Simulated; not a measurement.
Results of a calculation; reference values are marked as such.
Species: Hf III. Configuration: [Xe] 4f14 5d1 6s1 (not the ground configuration). Code: a radial shooting solver on a logarithmic mesh with Libxc functionals. Model: Dirac Kohn-Sham, exchange-only PBE, spin-unpolarised, spherical densities, point nucleus; open shells fill j = l - 1/2 first.

Normalised radial functions P(r) = r R(r) (large component), r in bohr:

r,4f5/2,4f7/2
0.0008106,0.0000,0.0000
0.001289,0.0000,0.0000
0.00205,0.0000,0.0000
0.003261,0.0000,0.0000
0.005145,0.0000,0.0000
0.008182,0.0000,0.0000
0.01301,0.0002,0.0002
0.0207,0.0010,0.0009
0.03265,0.0050,0.0045
0.05193,0.0226,0.0210
0.0826,0.0886,0.0841
0.1314,0.2823,0.2719
0.2073,0.6681,0.6506
0.3296,1.1155,1.0972
0.5243,1.2106,1.2034
0.8338,0.8575,0.8643
1.315,0.4171,0.4292
2.092,0.1296,0.1379
3.327,0.0218,0.0246
5.292,0.0013,0.0016
8.35,0.0000,0.0000

4f5/2: eigenvalue -34.104 eV, 0 radial nodes, <r> = 0.669 bohr, 90 % of the charge inside 1.13 bohr. 4f7/2: eigenvalue -32.358 eV, 0 radial nodes, <r> = 0.682 bohr, 90 % of the charge inside 1.16 bohr.

The run behind this took 0.32 s of wall time on one thread (processor not recorded).
